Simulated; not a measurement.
Reactions of `PSC=[Se]`.

Computed with an electronic-structure code on PBE0-D4/def2-TZVP structures; ΔE is electronic, products minus reactants. CBS: MP2 limit from def2 TZ/QZ plus the TZ coupled-cluster correction, frozen cores. This one scheme is used for every species, atoms too. Functionals use def2-TZVPP. No spin–orbit coupling; open shells (•) take unrestricted orbitals. Spin–orbit coupling would lower the free atoms: a little for C, S; clearly for Se. For Se outer-core shells are correlated without core-valence functions, so the limit isn't a true one: a few kJ/mol of doubt a bond, and 10 to 20 or more in all where bonds break to atoms. Scalar relativity is left out up to krypton. One conformer a species, not always the lowest.

| reaction | PBE0-D4 (kJ/mol) | B2PLYP (kJ/mol) | PBE-D4 (kJ/mol) | ωB97X-V (kJ/mol) |
| --- | --- | --- | --- | --- |
| `PSC=[Se]` + dimethylamine → `CN(C)P` + `SC=[Se]` | 26 | 22 | 30 | 17 |
| `PSC=[Se]` + CH₃NH₂ → `CNC=[Se]` + `PS` | -60 | -56 | -52 | -67 |
| `PSC=[Se]` + `OB(F)F` → `FB(F)OP` + `SC=[Se]` | 43 | 31 | 46 | 27 |
| `PSC=[Se]` + `[SiH3][AlH][Cl]` → `P[SiH2][AlH][Cl]` + `SC=[Se]` | -22 | -16 | -21 | -19 |
| `PSC=[Se]` + HCl → `ClC=[Se]` + `PS` | 46 | 43 | 47 | 39 |
| `PSC=[Se]` + `NCS` → `NCSP` + `SC=[Se]` | -24 | -21 | -25 | -23 |
| `PSC=[Se]` → C• + 3 H• + P• + S• + Se• | 2131 | 2082 | 2206 | 2129 |
| `PSC=[Se]` + `N=C(F)F` → `FC(F)=NP` + `SC=[Se]` | 35 | 28 | 36 | 26 |
| `PSC=[Se]` + `[NH2][ZnH]` → `P[NH][ZnH]` + `SC=[Se]` | 24 | 19 | 30 | 15 |

Question: Give the CCSD(T)/CBS values in the same order. (Estimate.)

Answer: The calculation gave: 22, -53, 36, -18, 44, -20, 2115, 34, 22 kJ/mol.

Largest T1 diagnostic: 0.017, for `SC=[Se]`.

Wall times of runs on species here (2 to 12 atoms): PBE-D4/def2-TZVPP single point (19 runs), 0.25 to 4.1 s each; wB97X-V/def2-TZVPP single point (19 runs), 0.6 to 14 s each; PBE0-D4/def2-TZVP relaxation (19 runs), 0.65 to 50 s each; PBE0-D4/def2-TZVP vibrational analysis (18 runs), 1.5 s to 3.3 min each. They ran on 2 to 4 threads of various AMD EPYC, Arm Neoverse and Intel Xeon processors (where recorded). Some hosts were shared with other jobs. The program was a development build.
